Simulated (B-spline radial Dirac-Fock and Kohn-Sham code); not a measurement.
# What relativity does to the binding energies of Mt³⁸⁺

System: meitnerium as Mt³⁸⁺ in the configuration 1s2 2s2 2p6 3s2 3p6 3d10 4s2 4p6 4d10 4f14 5s2 5p6 5d3 (predicted ground configuration).

Both columns are ΔSCF binding energies of the configuration average from an atomic code on a B-spline grid: non-relativistic Hartree-Fock with a point nucleus, and Dirac-Fock with a finite nucleus and the Coulomb interaction alone, averaged over the two j levels with weights 2j+1.

| shell | Hartree-Fock (eV) | Dirac-Fock (eV) | shift (eV) | shift (%) |
| --- | --- | --- | --- | --- |
| 1s | 144873.7 | 179985.7 | +35112.02 | +24.24 |
| 2s | 27236.2 | 37300.3 | +10064.16 | +36.95 |
| 2p | 26504.9 | 30048.3 | +3543.42 | +13.37 |
| 3s | 8257.6 | 10932.1 | +2674.42 | +32.39 |
| 3p | 7889.7 | 8935.5 | +1045.78 | +13.25 |
| 3d | 7210.1 | 7189.8 | -20.31 | -0.28 |
| 4s | 3188.6 | 3990.8 | +802.15 | +25.16 |
| 4p | 3006.9 | 3319.1 | +312.18 | +10.38 |
| 4d | 2668.4 | 2667.4 | -0.98 | -0.04 |
| 4f | 2198.0 | 2126.2 | -71.80 | -3.27 |
| 5s | 1572.4 | 1843.9 | +271.47 | +17.26 |
| 5p | 1481.8 | 1587.6 | +105.83 | +7.14 |
| 5d | 1331.1 | 1333.4 | +2.32 | +0.17 |

Relativity binds 1s, 2s, 2p, 3s, 3p, 4s, 4p, 5s, 5p, 5d more strongly, among those listed most of all 2s in relative terms, and 3d, 4d, 4f more weakly, because the contracted s and p shells screen the nucleus better.

Values without a named source are computed, but for edge energies of neutral atoms, which are taken from tables.
